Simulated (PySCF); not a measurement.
# Structure elucidation problem

The spectra below were simulated for a compound C6H11Br.

¹H NMR (400 MHz, computed): δ 4.37 (quint of t, J = 3.9, 1.1 Hz, 1H), 2.01 (qt, J = 14.8, 4.3 Hz, 2H), 1.89 (dqd, J = 15.6, 3.9, 1.8 Hz, 2H), 1.62 (m, 1H), 1.57 (ddt, J = 15.6, 14.5, 4.2 Hz, 2H), 1.30 (m, 2H), 1.08 (qt, J = 14.9, 4.2 Hz, 1H).

¹³C{¹H} NMR (computed): δ 63.2 (CH), 37.4 (CH2), 28.2 (CH2), 22.2 (CH2).

Theory: structure optimised with PBE0-D3(BJ)/def2-SVP, J: B3LYP/pcJ-1 (pcSseg-1 on Br) (without the spin–dipole term), GIAO PBE0/pcSseg-1 shieldings, in PySCF 2.14.0 with density-fitted response routines (in vacuum, no relativistic terms, one computed conformer, rapidly exchanging positions averaged).

Chemical shifts δ = σref − σ; ¹H and ¹³C against TMS, all at this level.

Question: Deduce the structure.

Answer: 
1. Rings plus π bonds: 1 (1 ring in the answer).
2. 4 carbon signals for 6 carbons: some carbons are equivalent by symmetry or fast rotation.
3. Carbon types of the structure: 1 × CH, 5 × CH2, which accounts for all hydrogens.
4. δC 63.2: sp3 CH bonded to Br.
5. δC 37.4, 28.2, 22.2: sp3 CH2 in a ring; a saturated carbon with 2 carbon neighbours and no heteroatom attached.
6. δH 4.37: hydrogen on an sp3 CH bonded to Br; its carbon carries Br, hence the downfield position.
7. δH 2.01, 1.89, 1.62, 1.57, 1.30, 1.08: hydrogen on an sp3 CH2 in a ring.
8. The protons at 1.89 and 1.57 share a coupling of 15.6 Hz (geminal).
9. The protons at 2.01 and 1.08 share a coupling of 15.0 Hz (vicinal).
10. The protons at 1.57 and 2.01 share a coupling of 14.5 Hz (vicinal).
11. The protons at 1.89 and 2.01 share a coupling of 4.3 Hz (vicinal).

These data were computed for `BrC1CCCCC1`.

This is the structure that produced the data.

The calculation has no spin–orbit term, so carbons bonded to Br come out too deshielded (the heavy-atom effect is absent). Multiplet labels drop couplings under 1 Hz and merge nearly equal ones. Couplings among chemically equivalent protons are left out too, so labels in AA′BB′ or AA′XX′ sets are apparent multiplicities. Unscaled 3J(H,H) at this level run about 10 % above measured values. Shifts are as computed. Against solution values, carbons near 30 ppm lie about +2 ppm off and those near 130 ppm about +5 ppm; carbons on Br a further +13 ppm. Of 1211 compounds with measured shifts, 218 miss one by over three times the rms of a fit or turn the order of signals round; such compounds aren't used in these exercises.

Run times: of two timed runs behind this (inputs of 18 atoms), the shorter took 26 s of wall time and the longer 94 s, on one thread (processor not recorded). Of these: PBE0/pcSseg-1 NMR shielding, 26 s.
